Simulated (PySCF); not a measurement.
C₃H₁₁FSi₂, SMILES CC(C)[SiH2][SiH2]F.

Coordinates come from a B3LYP-D3(BJ)/def2-SVP optimisation. The structure was generated by enumeration, and PubChem lists no compound with its InChIKey, so it may never have been made. The values are those of a single conformer.

Two levels are set side by side: TDA-PBE/def2-SVPD (PySCF) and TDA-B3LYP/def2-SVPD (PySCF). Vertical, same geometry. The lowest singlet is HOMO→LUMO 96 % with PBE and HOMO→LUMO 95 % with the other functional; states are paired by order. Differences are taken from unrounded values.

```
quantity                              TDA-B3LYP  TDA-PBE  TDA-PBE minus TDA-B3LYP
------------------------------------  ---------  -------  -----------------------
lowest singlet excitation (eV)             5.95     5.48                    -0.48
lowest triplet excitation (TDA) (eV)       5.31     4.90                    -0.41
```

Functionals without exact exchange tend to place singlet excitations lower, as here. Differences between two approximate levels are no errors against the true value.

Rough cost on one machine, each run with all the roots and properties that it gave: TDA-B3LYP against TDA-PBE about 2 times.
